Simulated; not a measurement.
All values below come from an electronic-structure code with CAM-B3LYP/cc-pVTZ // B3LYP-D3(BJ)/def2-TZVP. The run is the closed-shell singlet of linear CNS⁺. With two electrons in a degenerate π pair, as in O₂, the ground state is expected to be the triplet, which is not computed here.

Input:
```yaml
crystal:
  periodic: [false, false, false]
  atoms:
    - { symbol: C, position_ang: [-1.33463, -0.002013, 0.000005] }
    - { symbol: N, position_ang: [-0.099113, 0.002627, 0.0] }
    - { symbol: S, position_ang: [1.433743, -0.000616, -0.000005] }
basis:
  gaussian: { orbitals: cc-pVTZ }
hamiltonian:
  xc: cam_b3lyp
total_charge: 1
```

Output:

```
Functional definition: CAM-B3LYP
623 factors; their error is unknown
120 factors; integrals over basis functions are off by at most 8.6e-5 eV
mean field evaluation 1: about -13339.2867 eV, gradient 6.8e1 eV
mean field evaluation 2: about -13320.5365 eV, gradient 1.1e2 eV
mean field evaluation 4: about -13348.1715 eV, gradient 4.7e0 eV
mean field evaluation 8: about -13348.2200 eV, gradient 2.0e-1 eV
mean field evaluation 16: about -13348.2237 eV, gradient 8.8e-5 eV
mean field evaluation 32: about -13348.2054 eV, gradient 2.6e0 eV
mean field -13348.22369568 eV, -490.5381730654 hartree, gradient 3.5e-6 eV, S^2 0.000000; 1 other end points of the search recorded, 0 dependent functions left out
reference -13348.22378282 eV, -490.5381762676 hartree; 14, 14 occupied and 80, 80 virtual orbitals, 623 factors
Total energy: -13348.22378282 eV, -490.5381762676 hartree
```
